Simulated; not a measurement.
Calculated with an electronic-structure code (gas phase, PBE0-D4/def2-TZVP geometries, no zero-point term in ΔE). CCSD(T)/CBS adds triple-zeta CCSD(T) − MP2 to the extrapolated MP2 energy (def2 sets, frozen cores). Functionals use def2-TZVPP. Each species was taken in one conformer, which may not be the lowest. Close contacts that the SMILES don't draw, and that count in the energies: Cl···B 2.09 Å in `BC(C)(C)Cl`.

`Cl[SiH2]C[SiH2]Cl` + `BC(C)(C)F` → `F[SiH2]C[SiH2]Cl` + `BC(C)(C)Cl`  (redistribution)

```csv
level,ΔE (kcal/mol)
r2SCAN-D4,-19.3
PBE0-D4,-18.5
B2PLYP,-18.6
CCSD/def2-TZVPP,-17.7
```

**Question.** What does CCSD(T)/CBS give? (Best estimate.)

**Answer.** The program gave: -19.4 kcal/mol. The listed levels differ from it by 0.1, 0.9, 0.8, 1.7 kcal/mol.

Largest T1 diagnostic among the species: 0.011.

In def2-TZVPP, CCSD(T) changes the Hartree–Fock value by −7.6 kcal/mol (the triples alone add −1.6 kcal/mol) and MP2 changes it by −10.1 kcal/mol. From PBE to PBE0 (25 % exact exchange), in def2-TZVPP and without D4, ΔE moves by +1.1 kcal/mol.

CCSD(T)/CBS has its own doubt, a few kJ/mol and more with outer-core shells, so smaller differences from it don't rank the levels.

Wall-clock times of runs on species here: CCSD(T)/def2-TZVPP single point (4 runs), 7 s to 3.5 min each. They ran on 2 to 4 threads of Arm Neoverse V1 or Arm Neoverse V2 (where recorded), plus one NVIDIA H100 GPU for one of the runs. Some shared hosts and GPUs; development build.
